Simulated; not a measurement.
A set of 12 reactions (ligand exchange), with CCSD(T)/CBS values in kJ/mol:

| reaction | ΔE |
| --- | --- |
| `[OH][SnH2][NH][SiH3]` + `NC(O)=S` → `OC(=S)N[SiH3]` + `[NH2][SnH2][OH]` | 9.5 |
| `C#C[SiH](OC)OC` + HI → `CO[SiH](I)OC` + `C#C` | -58.2 |
| `CBC(C)Cl` + `N[SiH3]` → `CBN[SiH3]` + `CCCl` | -126.4 |
| `[NH2][Mg][SH]` + `CNC` → `C[N](C)[Mg][NH2]` + H₂S | 89.3 |
| `O[SiH2]F` + `[OH][AlH2]` → `O[SiH2][O][AlH2]` + H–F | 19.2 |
| `BO[Si](C)(O)O` + H–F → `C[Si](O)(O)F` + `BO` | -51.4 |
| `BB[SiH2]C` + `[OH][AlH2]` → `BB[O][AlH2]` + `C[SiH3]` | -126.2 |
| `C[SiH](C)[SiH2]Cl` + `[NH2][GeH3]` → `Cl[SiH2][NH][GeH3]` + `C[SiH2]C` | -77.8 |
| `C[Si](O)([AlH2])S` + `NCF` → `FC[NH][AlH2]` + `C[SiH](O)S` | -92.7 |
| `[CH3][InH]/[CH]=C\F` + HBr → `[CH3][InH][Br]` + `C=CF` | -155.5 |
| `COB(S)OC` + HBr → `COB(Br)OC` + H₂S | -18.2 |
| `BNC[CH2][AlH2]` + `N[SiH2][SiH3]` → `[AlH2][NH][SiH2][SiH3]` + `BNCC` | -103.9 |

Gas-phase electronic energies from the program, PBE0-D4/def2-TZVP geometries. CCSD(T)/CBS adds triple-zeta CCSD(T) − MP2 to the extrapolated MP2 energy (def2 sets, frozen cores). This one scheme is used for every species. DFT in def2-TZVPP. B3LYP here is the variant with VWN-RPA as its local correlation; programs differ in this. Elements past krypton have def2 core potentials. For Br, Ge, I, In, Mg, Sn outer-core shells are correlated without core-valence functions, which leaves a few kJ/mol of doubt a bond. Scalar relativity is left out up to krypton. Each species was taken in one conformer, which may not be the lowest. Close contacts that the SMILES don't draw, and that count in the energies: Cl···B 2.30 Å in `CBC(C)Cl`; S···Al 2.50 Å in `C[Si](O)([AlH2])S`; Al···N 2.27 Å in `BNC[CH2][AlH2]`.

**Question.** Give the mean, mean absolute and largest difference (level minus CCSD(T)/CBS, kJ/mol) for: r2SCAN-D4, PBE0-D4, B3LYP-D4, ωB97M-V, B2PLYP, PBE, MP2/def2-TZVPP, CCSD/def2-TZVPP, CCSD(T)/def2-TZVPP, MP2/def2-QZVPP, SCS-MP2/def2-QZVPP, HF/CBS(def2), MP2/CBS(def2), CCSD/CBS(def2). (An estimate is asked.)

**Answer.** The calculation gave: 
| level | mean | mean absolute | largest |
| --- | --- | --- | --- |
| r2SCAN-D4 | 3.6 | 5.6 | 13.4 |
| PBE0-D4 | 5.7 | 6.5 | 22.8 |
| B3LYP-D4 | 0.0 | 3.2 | -5.9 |
| ωB97M-V | 1.1 | 2.8 | -5.5 |
| B2PLYP | -1.9 | 5.0 | -9.2 |
| PBE | 7.0 | 9.0 | 28.4 |
| MP2/def2-TZVPP | -1.2 | 3.1 | -7.3 |
| CCSD/def2-TZVPP | -0.6 | 3.6 | 10.9 |
| CCSD(T)/def2-TZVPP | 0.8 | 2.4 | 10.3 |
| MP2/def2-QZVPP | -1.9 | 2.8 | -7.3 |
| SCS-MP2/def2-QZVPP | -3.3 | 4.2 | -12.4 |
| HF/CBS(def2) | -9.8 | 16.9 | -33.5 |
| MP2/CBS(def2) | -2.0 | 2.7 | -8.1 |
| CCSD/CBS(def2) | -1.5 | 2.3 | -6.0 |

The largest T1 diagnostic in the set is 0.016, for `NC(O)=S` (customary mark 0.02).

CCSD(T)/CBS is a level of theory with its own doubt, and the functionals carry their triple-zeta basis error, so these figures describe this set and don't rank the functionals.

Wall times of runs on species here (2 to 15 atoms): PBE0-D4/def2-TZVPP single point (44 runs), 0.15 to 7.5 s each on 2 to 4 threads, plus one NVIDIA H100 GPU for 6 of the runs; B97M-V/def2-TZVPP single point (34 runs), 0.45 to 15 s each on 2 to 4 threads, plus one NVIDIA H100 GPU for one of the runs; MP2/def2-QZVPP single point (33 runs), 3.2 to 49 s each on 2 to 4 threads, plus one NVIDIA H100 GPU for 6 of the runs; PBE0-D4/def2-TZVP vibrational analysis (33 runs), 1.2 s to 3.7 min each on 2 to 4 threads, plus one NVIDIA H100 GPU for 2 of the runs. They ran on various AMD EPYC, Arm Neoverse and Intel Xeon processors (where recorded). Some hosts and some GPUs were shared, and the program was a development build.
